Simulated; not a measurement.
A set of 12 reactions (ligand exchange), with CCSD(T)/CBS values in kJ/mol:

```json
{"reaction": "`CS[AsH2]` + `N[SiH3]` → `[SiH3]N[AsH2]` + CH₃SH", "ΔE": "46.6"}
{"reaction": "`[SiH3]C1N=[C]1[ZnH]` + CH₃OH → `C[O][ZnH]` + `[SiH3]C1C=N1`", "ΔE": "-14.2"}
{"reaction": "`B[SiH2]C[SiH3]` + `N[SiH2]F` → `B[SiH2]N[SiH2]F` + `C[SiH3]`", "ΔE": "-44.5"}
{"reaction": "`[SiH3][SiH](S)[AsH2]` + CH₃SH → `CS[AsH2]` + `[SiH3][SiH2]S`", "ΔE": "24.4"}
{"reaction": "`FBN([SiH3])[SiH3]` + `[OH][GeH]` → `[SiH3][O][GeH]` + `FBN[SiH3]`", "ΔE": "-45.1"}
{"reaction": "`C[SiH](Cl)S[SiH2]Cl` + `S[Si](Cl)(Cl)Cl` → `Cl[SiH2]S[Si](Cl)(Cl)Cl` + `C[SiH](S)Cl`", "ΔE": "3.7"}
{"reaction": "`B[SiH2]O` + `OBF` → `O[SiH2]OBF` + BH₃", "ΔE": "-131.1"}
{"reaction": "`N[SiH2]N` + HI → `N[SiH2]I` + NH₃", "ΔE": "-38.9"}
{"reaction": "`C[SiH2]C1N=CO1` + NH₃ → `C[SiH2]N` + `C1=NCO1`", "ΔE": "-48.7"}
{"reaction": "`C=C(Cl)[TeH]` + PH₃ → `P[TeH]` + `C=CCl`", "ΔE": "-67.9"}
{"reaction": "`[SiH3][SiH2][NH][GeH3]` + HCl → `[SiH3][SiH2]Cl` + `[NH2][GeH3]`", "ΔE": "-38.7"}
{"reaction": "`[CH3][Zn][PH2]` + `N=CO` → `[CH3][Zn][O]C=N` + PH₃", "ΔE": "3.4"}
```

Program: an electronic-structure code. Geometries: PBE0-D4/def2-TZVP. ΔE: electronic, gas phase. CCSD(T)/CBS is the MP2 limit (def2-TZVPP, def2-QZVPP) plus CCSD(T) − MP2 in def2-TZVPP, frozen cores. This one scheme is used for every species. Functionals use def2-TZVPP. def2 core potentials past Kr. For As, Ge, I, Te outer-core shells are correlated without core-valence functions, which leaves a few kJ/mol of doubt a bond. Scalar relativity is left out up to krypton. Each species was taken in one conformer, which may not be the lowest.

Question: Give the mean, mean absolute and largest difference (level minus CCSD(T)/CBS, kJ/mol) for: PBE-D4, PBE0-D4, ωB97X-V, B2PLYP, r2SCAN, PBE0, HF/def2-TZVPP, MP2/def2-TZVPP, SCS-MP2/def2-TZVPP, CCSD/def2-TZVPP, HF/def2-QZVPP, MP2/def2-QZVPP, SCS-MP2/def2-QZVPP, CCSD/CBS(def2). (Estimate.)

Answer: the program gave:
```
             level  mean  mean absolute  largest
            PBE-D4   3.6            6.3     26.1
           PBE0-D4   2.4            5.2     16.4
           ωB97X-V  -0.9            2.2      4.4
            B2PLYP  -2.3            3.4     -6.9
            r2SCAN  -0.7            3.6      7.1
              PBE0   1.6            6.2     18.0
     HF/def2-TZVPP  -7.9           11.4    -23.1
    MP2/def2-TZVPP  -0.2            2.5     -8.4
SCS-MP2/def2-TZVPP  -1.9            4.4    -10.2
   CCSD/def2-TZVPP  -0.3            3.5      9.2
     HF/def2-QZVPP  -8.8           12.3    -23.8
    MP2/def2-QZVPP  -0.9            2.0     -9.4
SCS-MP2/def2-QZVPP  -2.6            3.4    -11.0
    CCSD/CBS(def2)  -1.0            1.8     -4.0
```

The largest T1 diagnostic in the set is 0.017, for `C[O][ZnH]` (customary mark 0.02).

CCSD(T)/CBS is a level of theory with its own doubt, and the functionals carry their triple-zeta basis error, so these figures describe this set and don't rank the functionals.

Wall times of runs on species here (2 to 13 atoms): PBE0-D4/def2-TZVPP single point (44 runs), 0.2 to 6.5 s each on 2 to 4 threads, plus one NVIDIA H100 GPU for 2 of the runs; PBE-D4/def2-TZVPP single point (44 runs), 0.25 to 5.5 s each on 2 to 4 threads, plus one NVIDIA H100 GPU for 2 of the runs; CCSD(T)/def2-QZVPP single point (13 runs), 0.95 s to 9.2 min each on 2 to 4 threads, plus one NVIDIA H100 GPU for 2 of the runs; MP2/def2-QZVPP single point (26 runs), 4.5 to 58 s each on 2 to 4 threads, plus one NVIDIA H100 GPU for 2 of the runs; CCSD(T)/def2-TZVPP single point (40 runs), 0.25 s to 25 min each on 2 to 4 threads, plus one NVIDIA H100 GPU for 3 of the runs; PBE0-D4/def2-TZVP vibrational analysis (39 runs), 1.5 s to 9.8 min each on 2 to 4 threads. They ran on various AMD EPYC, Arm Neoverse and Intel Xeon processors (where recorded). Some hosts and some GPUs were shared with other jobs. The program was a development build.
